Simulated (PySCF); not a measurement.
All values below come from TPSSh-D3(BJ)/def2-TZVP // PBE-D3(BJ)/def2-SVP (PySCF). Gas-phase values, no solvent. One relaxed conformer stands for a flexible species; it need not be the lowest. 

Reference species: [Zn(CH3)(OCH3)] (neutral, multiplicity 1).

| Property | Result |
|---|---|
| LUMO | -0.63 eV |
| charge on the central atom (Mulliken) | 0.44 e |

Changed species: [Zn(CH3)2] (0 of 2 CH3 replaced by OCH3; the reference has 1 of 2 CH3 replaced by OCH3).

Problem. Give the shifts of the LUMO and charge on the central atom (Mulliken).

Solution. the LUMO rises by 0.54 eV, to -0.09 eV; the charge on the central atom (Mulliken) decreases by 0.08 e, to 0.36 e.
